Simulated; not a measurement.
`CO[SiH2]CN` + `C#CS` → `C#CSCN` + `CO[SiH3]`  (substitution at a C–Si bond)

Gas-phase electronic energies from the program, PBE0-D4/def2-TZVP geometries. CCSD(T)/CBS adds triple-zeta CCSD(T) − MP2 to the extrapolated MP2 energy (def2 sets, frozen cores). This one scheme is used for every species. DFT in def2-TZVPP. B3LYP here is the variant with VWN-RPA as its local correlation; programs differ in this. Each species was taken in one conformer, which may not be the lowest.

```tsv
level	ΔE (kJ/mol)	difference from CCSD(T)/CBS
PBE-D4	0.7	-8.6
r2SCAN-D4	1.5	-7.8
PBE0-D4	5.8	-3.5
B3LYP-D4	5.1	-4.2
ωB97X-V	10.1	0.8
r2SCAN	1.2	-8.1
PBE0	5.2	-4.1
B3LYP	4.5	-4.8
MP2/def2-TZVPP	5.0	-4.3
SCS-MP2/def2-TZVPP	6.1	-3.2
CCSD/def2-TZVPP	13.0	3.7
CCSD(T)/def2-TZVPP	9.6	0.3
HF/def2-QZVPP	10.0	0.7
MP2/def2-QZVPP	4.8	-4.5
SCS-MP2/def2-QZVPP	6.0	-3.3
HF/CBS(def2)	10.0	0.7
CCSD(T)/CBS	9.3	0
```

Largest T1 diagnostic among the species: 0.013.

From PBE to PBE0 (25 % exact exchange), in def2-TZVPP and without D4, ΔE moves by +5.0 kJ/mol.

CCSD(T)/CBS has its own doubt, a few kJ/mol and more with outer-core shells, so smaller differences from it don't rank the levels.

Wall-clock times of runs on species here (5 to 14 atoms): PBE-D4/def2-TZVPP single point (4 runs), 1.9 to 3.3 s each on 2 to 4 threads; CCSD(T)/def2-QZVPP single point, 2.2 min on 2 threads. The processor was Arm Neoverse V1 (where recorded). Some hosts were shared, so the times are rough. The program was a development build.
